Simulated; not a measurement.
**Question.** Name a neutral molecule of Al, C, N and H with LUMO energy (ωB97M-V/def2-TZVPP) between 1.10 and 1.40 eV and ideal-gas entropy at 298 K and 1 bar (rigid rotor, harmonic PBE0-D4/def2-TZVP) between 320 and 336 J/(mol·K) (PBE0-D4/def2-TZVP geometry).

**Answer.** `C=[N][AlH][NH2]` (1.39 eV, 328 J/(mol·K)); `N/C=C/[CH2][AlH2]` (1.26 eV, 334 J/(mol·K)). Other molecules can fit too; these were computed, each in one conformer that needn't be the lowest.

Wall-clock times of runs on species here: PBE0-D4/def2-TZVP vibrational analysis (2 runs), 2 to 2.7 min each. They ran on 2 to 4 threads of Arm Neoverse V1 (where recorded). Some shared hosts; development build.
